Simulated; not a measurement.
Results at the PBE0-D4/def2-TZVP geometry: HOMO energy (PBE0/def2-TZVPP) -7.23 eV; HOMO–LUMO gap (PBE/def2-TZVPP) 4.97 eV; size of the dipole moment (PBE/def2-TZVPP) 2.55 D.

Each molecule was computed in one conformer, which needn't be the lowest.

Question: Which molecule gave them?
A. `C#[C][Hf]([F])([F])[F]`
B. `[NH2][Hf]([OH])([OH])[F]`
C. `CC(C)[NH][Hf]([F])([F])[NH]C(C)C`
D. `[F][Hf]([F])([Cl])[c]1ccccc1`

Answer: B. The others give `[F][Hf]([F])([Cl])[c]1ccccc1`: -7.68, 4.23, 2.05; `CC(C)[NH][Hf]([F])([F])[NH]C(C)C`: -6.93, 4.32, 2.89; `C#[C][Hf]([F])([F])[F]`: -8.74, 4.99, 1.41.

Wall times of runs on species here: PBE0-D4/def2-TZVP vibrational analysis (2 runs), 1.7 to 4.2 min each. They ran on 4 threads of Arm Neoverse V1 (where recorded), plus one NVIDIA H100 GPU for one of the runs. Some shared hosts and GPUs; development build.
